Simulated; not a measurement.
Values are calculated unless marked as measured or tabulated.
All-electron atom: Cn I in [Rn] 5f14 6d10 7s2 (a chosen configuration; the ground configuration is not known). Code: a radial shooting solver on a logarithmic mesh with Libxc functionals. Model: non-relativistic Kohn-Sham, r2SCAN, spin-polarised, spherical densities, point nucleus; meta-GGA in the generalised Kohn-Sham scheme; relativity is left out, which matters for an element this heavy.

Unscreened Slater integrals over Kohn-Sham orbitals (cm^-1). They are taken over the spin-up orbitals.

F0(7s,7s): 58446
F0(7s,6d): 71634
G2(7s,6d): 10969
F0(7s,6p): 73767
G1(7s,6p): 3746.9
F0(7s,6s): 74250
G0(7s,6s): 2356.1
F0(6d,6d): 119780
F2(6d,6d): 63443
F4(6d,6d): 42487
F0(6d,6p): 134030
F2(6d,6p): 68970
G1(6d,6p): 83673
G3(6d,6p): 52497
F0(6d,6s): 137600
G2(6d,6s): 60323
F0(6p,6p): 155710
F2(6p,6p): 85600
F0(6p,6s): 161780
G1(6p,6s): 112800
F0(6s,6s): 168810

Cost: the calculation behind this needed 0.53 s of wall time on one thread (processor not recorded).
